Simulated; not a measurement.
Values are calculated unless marked as measured or tabulated.
U48+, 44 electrons, occupied as [Kr] 4d8.

Level of theory: scalar-relativistic Kohn-Sham, LDA (Slater exchange, VWN5 correlation), spin-polarised, spherical densities, finite nucleus; open shells are filled with parallel spins first (spin-orbit coupling, left out, can overturn this in heavy ions); Fermi nuclear charge, rms radius 5.8571 fm (a radial shooting solver on a logarithmic mesh with Libxc functionals).

Energy parts (Ry):
total: -52760.8722
kinetic: 62469.7044
electron-nucleus: -125808.0426
Hartree: 11301.1754
exchange-correlation: -723.7093

Orbitals (lengths in bohr, moments of r in powers of bohr; <r^-3> diverges for s and p1/2; r(max) is where P^2 peaks):
orbital,occ.,eigenvalue (Ry),r(max),<r>,<r^-3>
1s up,1,-8683.280,0.008138,0.01367,-
1s down,1,-8683.270,0.008138,0.01367,-
2s up,1,-1761.924,0.04835,0.05736,-
2s down,1,-1761.719,0.04835,0.05736,-
2p up,3,-1494.150,0.04128,0.05340,47460
2p down,3,-1493.969,0.04128,0.05340,47460
3s up,1,-568.5838,0.1364,0.1469,-
3s down,1,-568.4464,0.1364,0.1469,-
3p up,3,-493.8182,0.1389,0.1506,11750
3p down,3,-493.6713,0.1389,0.1506,11750
3d up,5,-429.8293,0.1133,0.1367,1307
3d down,5,-429.6414,0.1134,0.1366,1307
4s up,1,-251.7043,0.2930,0.2997,-
4s down,1,-251.2749,0.2930,0.2997,-
4p up,3,-224.8449,0.3086,0.3152,3785
4p down,3,-224.4250,0.3086,0.3153,3782
4d up,5,-199.6379,0.3043,0.3147,411.7
4d down,3,-199.2148,0.3042,0.3148,411.5

The highest occupied level is 4d down at -2710.5 eV. Spin moment in Bohr magnetons: 2. The density falls to 0.001 e/bohr^3 at r = 0.89 bohr. The electron density at the nucleus is 6.732e+06 e/bohr^3 (large components only).

Time and hardware: the run behind this took 0.18 s (wall time) on one thread (processor not recorded).
